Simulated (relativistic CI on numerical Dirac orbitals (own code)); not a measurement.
# U XVIII: q coefficients

These numbers are calculated, not measured: Dirac-Coulomb-Breit CI, orbitals from a KLI potential per configuration, derivatives by finite differences, unscaled Slater integrals, QED left out (own radial code, finite nucleus).

Configuration list (outside the closed core [Kr] 4d10 4f14): 5s2 5p6 5d7, 5s2 5p6 5d6 5f, 5s2 5p5 5d8, 5s2 5p6 5d6 6s, 5s2 5p4 5d9, 5s 5p6 5d8, 5s2 5p6 5d5 6s2, 5s2 5p6 5d6 6d. Levels of other configurations are missing.

With x = (α/α₀)² − 1 an excitation energy changes as ω = ω₀ + qx; K = 2q/ω₀ is the relative enhancement. Terms are leading LS components, so labels can repeat.

Lowest level 5s2 5p6 5d7 4F_9/2.

```csv
Level,ω₀ (cm⁻¹),q (cm⁻¹)
5s2 5p6 5d7 2P_3/2,19388,-529.3
5s2 5p6 5d7 2D_5/2,29915,4245
5s2 5p6 5d7 4F_7/2,67528,73470
5s2 5p6 5d7 4F_3/2,82885,73760
5s2 5p6 5d7 2G_9/2,83196,70350
5s2 5p6 5d7 4P_5/2,86446,75550
5s2 5p6 5d7 4P_1/2,89767,72780
5s2 5p6 5d7 2H_11/2,99345,71480
5s2 5p6 5d7 2G_7/2,106393,75640
5s2 5p6 5d7 2F_5/2,115672,68740
5s2 5p6 5d7 2D_3/2,142520,82480
5s2 5p6 5d7 4F_5/2,150254,143500
5s2 5p6 5d7 4P_3/2,156262,137900
5s2 5p6 5d7 2P_1/2,164955,147100
5s2 5p6 5d7 2H_9/2,168567,145200
5s2 5p6 5d7 2F_7/2,174107,141100
5s2 5p6 5d7 2D_5/2,214567,144300
5s2 5p6 5d7 2D_3/2,243027,217400
5s2 5p6 5d6 6s 6D_9/2,727808,-354400
5s2 5p6 5d6 6s 4D_7/2,743868,-349700
5s2 5p6 5d6 6s 4P_5/2,744638,-353400
5s2 5p6 5d6 6s 2P_3/2,754067,-349500
5s2 5p6 5d6 6s 4P_1/2,774029,-337400
```

At this charge energies of transitions that change n are usually good to better than 1 %, and those within a shell (Δn = 0) to a few per cent. Terms inside the open d or f shell come out too wide with unscaled integrals, by 10 to 20 % near the neutral atom and by less at high charge.

Question: Which transition from the lowest level has the largest |K|?

Answer: 5s2 5p6 5d7 4F_7/2 at 67528 cm⁻¹, K = 2.18.
